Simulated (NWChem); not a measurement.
C₂H₄N₂Si; SMILES N#C/C=N\[SiH3]

All runs: NWChem. Medium grid unless said otherwise, to which SCAN and Minnesota functionals are sensitive. Coordinates come from a PBE0/def2-SVP optimisation. Hybrids' shares of exact exchange are those that their runs print; pure functionals count as 0. The functionals differ in more than this share.

```
row                     share of exact exchange  orbital gap (eV)
----------------------  -----------------------  ----------------
PBE/def2-TZVP                              0.00              3.09
r2SCAN/def2-TZVP                           0.00              3.52
B3LYP/def2-TZVP                            0.20              5.10
PBE0/def2-TZVP                             0.25              5.54
PW6B95/def2-TZVP                           0.28              5.77
Hartree-Fock/def2-TZVP                     1.00          withheld
```

Fit a straight line of the last column on the one before it, predict the withheld value, and compare with the run.


1. Means of the 5 shown rows: x = 0.146, y = 4.604. Slope Σ(x − x̄)(y − ȳ)/Σ(x − x̄)² = 0.6597/0.07432 = 8.876; intercept 3.308.
2. The shown rows scatter about the line by 0.137 (root mean square); the largest residual is -0.22, at PBE/def2-TZVP.
3. At x = 1.00 (Hartree-Fock/def2-TZVP; beyond the shown range) the line gives 12.18.
4. The run gives 13.23, +1.05 from the line, 7.7 times the scatter.
